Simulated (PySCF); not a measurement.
# Si3AsH9

Si3AsH9 is a small molecule, neutral, singlet. The structure, one conformer, was relaxed in the gas phase by PBE0-D3(BJ)/def2-SVP. No frequency run checks that it is a minimum.

SMILES: [SiH3][As]([SiH3])[SiH3]

Coordinates in Å:
```
Si1     1.046    1.498    0.882
As2    -1.074    0.755    0.139
Si3    -0.857   -1.387    1.120
Si4    -0.276    0.052   -1.975
H5      1.375    2.769    0.170
H6      2.132    0.500    0.625
H7      0.964    1.762    2.350
H8     -1.940   -2.264    0.580
H9      0.469   -2.021    0.838
H10    -1.026   -1.248    2.598
H11    -1.344   -0.759   -2.634
H12     0.002    1.265   -2.801
H13     0.971   -0.770   -1.879
```

Shieldings: GIAO PBE0/pcSseg-1. Shifts are against computed references at the same level: H TMS (σ 31.27 ppm), Si TMS (σ 352.0 ppm). Core levels by delta-SCF with SCAN, pcX-2 on the ionised atom and pcseg-1 elsewhere, spin-free X2C (2p3/2 is the spin-free 2p value less a third of a first-order spin-orbit splitting); from the vacuum level, for chosen atoms.

Task: Give the shieldings and core levels atom by atom.

Result: 
```json
{"atoms": "Si1 Si3 Si4", "bonded to": "1 As + 3 H", "σ (ppm)": "416.2", "δ (ppm)": "-64.3", "core level (eV)": "2p3/2 106.65"}
{"atoms": "As2", "bonded to": "3 Si", "σ (ppm)": "2159.6", "δ (ppm)": "-", "core level (eV)": "-"}
{"atoms": "H5 H6 H7", "bonded to": "1 Si", "σ (ppm)": "27.15", "δ (ppm)": "4.12", "core level (eV)": "-"}
{"atoms": "H8 H9 H10", "bonded to": "1 Si", "σ (ppm)": "27.15", "δ (ppm)": "4.12", "core level (eV)": "-"}
{"atoms": "H11 H12 H13", "bonded to": "1 Si", "σ (ppm)": "27.15", "δ (ppm)": "4.12", "core level (eV)": "-"}
```

Values are those of this one static structure, with the three H of a rotating XH3 group averaged; atoms that internal rotation interchanges would show their mean in an NMR spectrum.

Task: By CAM-B3LYP/def2-SVPD (TDDFT singlets, Tamm-Dancoff triplets, ionisation by delta-SCF), where does absorption start, and what does vertical ionisation take?

Result: The lowest singlet lies at 6.05 eV (f 0.071), the lowest triplet at 5.41 eV; vertical ionisation takes 9.12 eV.

Shieldings and excitations lack spin-orbit coupling, which matters at and next to atoms heavier than Zn.

Run times: 3 timed runs behind this (inputs of 13 atoms) took 8.8 s to 1.8 min of wall time each, on one thread of Arm Neoverse V1. Among them: PBE0/pcSseg-1 NMR shielding, 27 s; TDDFT CAM-B3LYP/def2-SVPD, 1.8 min. The times give a sense of scale, and aren't a controlled comparison. The hosts were shared with other jobs.
